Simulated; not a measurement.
Results of a calculation; reference values are marked as such.
Problem. The table gives one normalised radial function P(r) = r R(r) of Po43+ in [Kr] 4d5 (r in bohr). Level of theory: scalar-relativistic Kohn-Sham, PBE, spin-unpolarised, spherical densities, point nucleus (a radial shooting solver on a logarithmic mesh with Libxc functionals).

r,P
0.0005973,0.0037
0.0006734,0.0045
0.0007593,0.0054
0.0008561,0.0066
0.0009653,0.0081
0.001088,0.0098
0.001227,0.0119
0.001384,0.0145
0.00156,0.0176
0.001759,0.0214
0.001983,0.0260
0.002236,0.0316
0.002521,0.0383
0.002842,0.0465
0.003205,0.0563
0.003613,0.0681
0.004074,0.0823
0.004593,0.0993
0.005179,0.1195
0.005839,0.1435
0.006584,0.1718
0.007423,0.2050
0.00837,0.2435
0.009437,0.2878
0.01064,0.3383
0.012,0.3949
0.01353,0.4575
0.01525,0.5250
0.0172,0.5960
0.01939,0.6680
0.02186,0.7373
0.02465,0.7991
0.02757,0.8444
0.03108,0.8724
0.03505,0.8707
0.03951,0.8298
0.04455,0.7411
0.05023,0.5976
0.05664,0.3963
0.06386,0.1404
0.072,-0.1586
0.08118,-0.4791
0.09153,-0.7889
0.1032,-1.0470
0.1164,-1.2076
0.1312,-1.2272
0.1479,-1.0749
0.1668,-0.7421
0.188,-0.2511
0.212,0.3424
0.239,0.9545
0.2695,1.4887
0.3039,1.8568
0.3426,2.0019
0.3863,1.9156
0.4356,1.6421
0.4911,1.2622
0.5537,0.8668
0.6243,0.5282
0.7039,0.2825
0.7936,0.1308
0.8948,0.0516
1.009,0.0170
1.138,0.0046

Which n and l does it have? It may be an empty orbital.

Solution. n = 4, l = 1: the number of nodes gives n - l - 1 = 2, the rise at small r (about r^(l+1), flatter next to the nucleus through relativity) gives l, and the extent must fit the shell. The curve is that of 4p. 4p: eigenvalue -2436.1 eV, 2 radial nodes at r = 0.0677, 0.198 bohr, <r> = 0.355 bohr, 90 % of the charge inside 0.506 bohr.

The calculation behind this took 0.1 s of wall time on one thread (processor not recorded).
